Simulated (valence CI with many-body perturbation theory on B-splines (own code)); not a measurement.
# Bh III: calculated level list

Method: relativistic CI+MBPT: five valence electrons over a frozen Dirac-Fock core [Rn] 5f14, radial functions for each j: 7 s, 7 p, 8 d, 6 f, 4 g, 1 h, with the one-electron correlation potential Σ1 (screened to all orders), the two-electron term Σ2, the three-electron term Σ3, Breit, model QED; selected single and double excitations, second order for the rest, scaled by the run's own slope (own B-spline code, finite nucleus).

No measured spectrum was set against this ion. As an estimate, terms of the open shell hold to 2 to 4 % of their energy, and close levels can change places; different configurations can be misplaced against each other by 1,000 to 8,000 cm⁻¹. Core correlation moves these levels by up to 8500 cm⁻¹, and in measured spectra 5 to 20 % of such shifts remained as error; rates that hang on mixing are uncertain with them. Among the levels kept, up to 1300 cm⁻¹ of a level comes from second order outside the variational space, and about a tenth of that is noise between levels of different J, which matters for small intervals.

Levels 1 to 45 of 48, with energies above the lowest level, (6d3/2^4 7s) J=1/2. "Leading %" is the weight of the configuration and term that name the level; weights of strongly mixed levels are sums over their largest components and can fall short. In the jj column 3d3/2^4 stands for four electrons in 3d with j = 3/2. Lifetimes count E1, E2, E3, M1 and M2 decay at the calculated energies, and are blank where another channel may lead or the interval is too uncertain; long ones can be off by a factor of two.

| No. | Configuration | Term | J | E (eV) | Leading % | Leading jj | Lifetime | Second component |
| --- | --- | --- | --- | --- | --- | --- | --- | --- |
| 1 | 6d⁴7s | ⁶D | 1/2 | 0.0000 | 47 | 6d3/2^4 7s (65 %) |  | 37 % 6d⁴7s ⁴P |
| 2 | 6d⁴7s | ⁶D | 3/2 | 0.8135 | 56 | 6d3/2^3 6d5/2 7s (65 %) | 102 ms | 20 % 6d⁴7s ⁴P |
| 3 | 6d³7s² | ⁴F | 3/2 | 0.9769 | 45 | 6d3/2^3 7s^2 (58 %) | 372 ms | 19 % 6d³7s² ²D |
| 4 | 6d⁴7s | ⁶D | 5/2 | 1.456 | 77 | 6d3/2^3 6d5/2 7s (45 %) | 194 ms | 6 % 6d⁴7s ⁴F |
| 5 | 6d⁴7s | ⁶D | 7/2 | 1.825 | 66 | 6d3/2^3 6d5/2 7s (42 %) | 910 ms | 15 % 6d⁴7s ⁴F |
| 6 | 6d³7s² | ⁴F | 5/2 | 1.917 | 20 | 6d3/2^4 6d5/2 (33 %) | 107 ms | 17 % 6d⁵ ⁴P |
| 7 | 6d⁴7s | ⁶D | 1/2 | 1.973 | 36 | 6d3/2^2 6d5/2^2 7s (30 %) | 26.6 ms | 13 % 6d⁴7s ²P |
| 8 | 6d⁴7s | ⁶D | 9/2 | 2.016 | 47 | 6d3/2^3 6d5/2 7s (54 %) | 11.4 s | 31 % 6d⁴7s ⁴F |
| 9 | 6d³7s² | ⁴P | 3/2 | 2.244 | 24 | 6d3/2^2 6d5/2 7s^2 (42 %) | 68.5 ms | 18 % 6d⁴7s ⁴P |
| 10 | 6d³7s² | ⁴F | 5/2 | 2.264 | 41 | 6d3/2^2 6d5/2 7s^2 (44 %) | 53.6 ms | 14 % 6d⁵ ⁶S |
| 11 | 6d⁴7s | ⁴H | 7/2 | 2.737 | 21 | 6d3/2^3 6d5/2 7s (46 %) |  | 19 % 6d³7s² ²G |
| 12 | 6d³7s² | ⁴F | 7/2 | 2.802 | 26 | 6d3/2^3 6d5/2 7s (29 %) |  | 15 % 6d⁴7s ⁴H |
| 13 | 6d⁴7s | ⁴G | 5/2 | 2.827 | 26 | 6d3/2^3 6d5/2 7s (52 %) | 105 ms | 10 % 6d⁵ ²F |
| 14 | 6d⁴7s | ⁴D | 1/2 | 2.976 | 37 | 6d3/2^3 6d5/2 7s (38 %) | 26.7 ms | 20 % 6d⁴7s ²P |
| 15 | 6d⁴7s | ⁴D | 3/2 | 3.034 | 30 | 6d3/2^3 6d5/2 7s (46 %) | 53.4 ms | 19 % 6d⁴7s ⁴F |
| 16 | 6d³7s² | ²G | 9/2 | 3.125 | 33 | 6d3/2^2 6d5/2 7s^2 (68 %) |  | 22 % 6d³7s² ²H |
| 17 | 6d⁴7s | ²F | 5/2 | 3.167 | 11 | 6d3/2^3 6d5/2^2 (27 %) | 72.6 ms | 11 % 6d⁴7s ²D |
| 18 | 6d⁴7s | ⁴H | 9/2 | 3.294 | 32 | 6d3/2^2 6d5/2^2 7s (50 %) | 43.9 ms | 29 % 6d⁴7s ⁶D |
| 19 | 6d⁴7s | ⁴G | 7/2 | 3.359 | 20 | 6d3/2^2 6d5/2^2 7s (31 %) | 59.7 ms | 15 % 6d³7s² ⁴F |
| 20 | 6d⁵ | ⁶S | 5/2 | 3.452 | 42 | 6d3/2^2 6d5/2^3 (26 %) | 32.1 ms | 17 % 6d⁴7s ⁴P |
| 21 | 6d⁴7s | ⁴H | 11/2 | 3.847 | 54 | 6d3/2^2 6d5/2^2 7s (86 %) | 95.1 ms | 32 % 6d⁴7s ⁴G |
| 22 | 6d⁴7s | ²D | 3/2 | 3.870 | 19 | 6d3/2 6d5/2^2 7s^2 (28 %) | 20.7 ms | 17 % 6d³7s² ⁴F |
| 23 | 6d³7s² | ²P | 1/2 | 3.907 | 38 | 6d3/2^2 6d5/2 7s^2 (51 %) | 14.9 ms | 16 % 6d³7s² ⁴P |
| 24 | 6d⁴7s | ⁴G | 9/2 | 3.929 | 16 | 6d3/2^2 6d5/2^2 7s (38 %) | 79.2 ms | 13 % 6d⁵ ⁴G |
| 25 | 6d³7s² | ⁴P | 5/2 | 3.950 | 15 | 6d3/2^2 6d5/2^2 7s (36 %) |  | 11 % 6d⁵ ⁴D |
| 26 | 6d⁴7s | ⁴G | 5/2 | 3.986 | 35 | 6d3/2^2 6d5/2^2 7s (55 %) |  | 9 % 6d⁵ ²F |
| 27 | 6d⁴7s | ⁴H | 7/2 | 4.056 | 29 | 6d3/2^2 6d5/2^2 7s (54 %) | 27.2 ms | 14 % 6d⁴7s ⁴G |
| 28 | 6d⁴7s | ⁴D | 1/2 | 4.096 | 33 | 6d3/2^2 6d5/2^2 7s (56 %) | 10.2 ms | 19 % 6d⁵ ⁴D |
| 29 | 6d⁴7s | ⁴D | 7/2 | 4.223 | 25 | 6d3/2^2 6d5/2^2 7s (30 %) | 31.7 ms | 18 % 6d⁵ ⁴D |
| 30 | 6d⁴7s | ⁴H | 13/2 | 4.287 | 72 | 6d3/2^2 6d5/2^2 7s (86 %) | 1.56 s | 25 % 6d⁴7s ²I |
| 31 | 6d⁴7s | ⁴F | 3/2 | 4.287 | 34 | 6d3/2^2 6d5/2^2 7s (65 %) | 12.0 ms | 32 % 6d⁴7s ⁴D |
| 32 | 6d³7s² | ²G | 7/2 | 4.444 | 36 | 6d3/2 6d5/2^2 7s^2 (43 %) | 19.8 ms | 10 % 6d⁴7s ²G |
| 33 | 6d⁵ | ⁴G | 11/2 | 4.489 | 33 | 6d3/2^3 6d5/2^2 (63 %) | 238 ms | 26 % 6d⁵ ²H |
| 34 | 6d⁴7s | ⁴H | 9/2 | 4.545 | 35 | 6d3/2^2 6d5/2^2 7s (51 %) | 46.1 ms | 21 % 6d⁴7s ⁴G |
| 35 | 6d⁵ | ²D | 3/2 | 4.692 | 20 | 6d3/2^2 6d5/2^2 7s (26 %) | 16.7 ms | 18 % 6d⁴7s ²D |
| 36 | 6d⁴7s | ²G | 7/2 | 4.819 | 44 | 6d3/2^2 6d5/2^2 7s (59 %) | 24.8 ms | 16 % 6d⁵ ²G |
| 37 | 6d⁴7s | ⁴F | 5/2 | 4.884 | 44 | 6d3/2^2 6d5/2^2 7s (35 %) |  | 12 % 6d⁵ ⁴D |
| 38 | 6d⁴7s | ²I | 11/2 | 4.925 | 29 | 6d3/2^2 6d5/2^2 7s (66 %) | 182 ms | 23 % 6d⁴7s ²H |
| 39 | 6d⁴7s | ⁴F | 9/2 | 4.957 | 20 | 6d3/2^2 6d5/2^2 7s (36 %) |  | 16 % 6d⁴7s ²G |
| 40 | 6d⁴7s | ⁴D | 5/2 | 4.969 | 20 | 6d3/2^2 6d5/2^2 7s (44 %) |  | 10 % 6d⁵ ⁴G |
| 41 | 6d⁴7s | ⁴P | 3/2 | 5.004 | 22 | 6d3/2^2 6d5/2^2 7s (37 %) |  | 15 % 6d⁴7s ⁴D |
| 42 | 6d⁵ | ⁴G | 7/2 | 5.010 | 20 | 6d3/2^2 6d5/2^2 7s (40 %) | 20.5 ms | 17 % 6d⁴7s ⁴F |
| 43 | 6d⁴7s | ²G | 9/2 | 5.082 | 24 | 6d3/2 6d5/2^2 7s^2 (35 %) |  | 23 % 6d³7s² ²H |
| 44 | 6d⁴7s | ⁴D | 3/2 | 5.085 | 20 | 6d3/2^3 6d5/2^2 (34 %) |  | 14 % 6d⁴7s ⁴P |
| 45 | 6d⁴7s | ⁴D | 1/2 | 5.327 | 29 | 6d3/2^3 6d5/2^2 (23 %) | 13.9 ms | 22 % 6d⁵ ⁴P |

Where two levels of one J and parity lie close, their mixing, g and order are uncertain.

The ionisation energy to 6d⁴ ³P0 of the next ion comes out as 26.583 eV (NIST: 26.7 ± 0.5 eV (semi-empirical)). All 48 levels together are meant to be complete up to 5.558 eV.

The run behind this took 14 min of wall time on one thread of Intel Xeon at 2.3 GHz. The host was shared, so the time is rough.
